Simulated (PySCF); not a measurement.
# Structure from NMR data

An unknown has the formula C5H9NOSi. Its calculated NMR data are:

¹H NMR (600 MHz, computed): δ 10.51 (d, 1H), 9.19 (s, 1H), 5.61 (d, 1H), 5.17 (s, 3H), 2.43 (s, 3H).

¹³C{¹H} NMR (computed): δ 193.4 (CH), 179.4 (CH), 156.2 (C), 134.1 (CH), 15.5 (CH3).

Method: shielding tensors at PBE0/pcSseg-1 (GIAO), structure optimised with GFN2-xTB, in PySCF 2.14.0 with density-fitted response routines (rapidly exchanging positions averaged, relativity neglected, no solvent, single conformer).

Referencing at the same level of theory: ¹H (31.72 ppm), ¹³C (186.93 ppm) vs TMS.

Q: Which candidate is it?
A. CO[C@@H]1C[C@@]1([SiH3])C#N
B. CO[C@@H]1C[C@]1([SiH3])C#N
C. CCO[SiH2]/C=C/C#N
D. N#CCO[SiH]1CCC1
E. [SiH3]CCc1cocn1
F. CC(/C=N\[SiH3])=C\C=O

A: F. 

1. Rings plus π bonds: 3 (no ring in the answer).
2. 5 carbon signals for 5 carbons: no two carbons are equivalent.
3. Carbon types of the structure: 1 × C, 3 × CH, 1 × CH3, leaving 3 H on heteroatoms.
4. δC 193.4: aldehyde carbonyl carbon; low-lying n→π* states of the double bond to the heteroatom give a large paramagnetic term (-255 ppm).
5. δC 179.4: C=N carbon.
6. δC 156.2: β carbon of a C=C–C=O unit; conjugation with the carbonyl draws π density from the β position.
7. δC 134.1: α carbon of a C=C–C=O unit; an sp2 carbon of a C=C bond.
8. δH 10.51: hydrogen on an aldehyde carbonyl carbon; deshielded by the polar, anisotropic C=O bond.

The others: CCO[SiH2]/C=C/C#N has carbons computed at 159.0, 124.4, 122.7, 63.3, 20.4, with a different DEPT pattern; CO[C@@H]1C[C@@]1([SiH3])C#N has carbons computed at 126.6, 69.3, 61.2, 21.3, -2.0, with a different DEPT pattern; CO[C@@H]1C[C@]1([SiH3])C#N has carbons computed at 125.3, 66.7, 60.3, 21.5, -2.9, with a different DEPT pattern; [SiH3]CCc1cocn1 has carbons computed at 155.2, 150.8, 140.3, 27.7, 15.0, with a different DEPT pattern; N#CCO[SiH]1CCC1 would give 4 carbon signals, not 5.

Shifts are as computed. Against solution values, carbons near 30 ppm lie about +3 ppm off and those near 130 ppm about +5 ppm. Of 1211 compounds with measured shifts, 218 miss one by over three times the rms of a fit or turn the order of signals round; such compounds aren't used in these exercises. No couplings were computed; multiplicities are counted from neighbouring protons, with m where these are inequivalent, close in shift, in a saturated or five-membered ring or joined by F or P, and br s for small geminal =CH2 splittings.

Time and hardware: 6 timed runs behind this (PBE0/pcSseg-1 NMR shielding; inputs of 17 atoms) took 21 to 67 s of wall time each (median 45 s), on one thread of various Arm Neoverse and Intel Xeon processors. The hosts were shared with other jobs, which can slow a run.
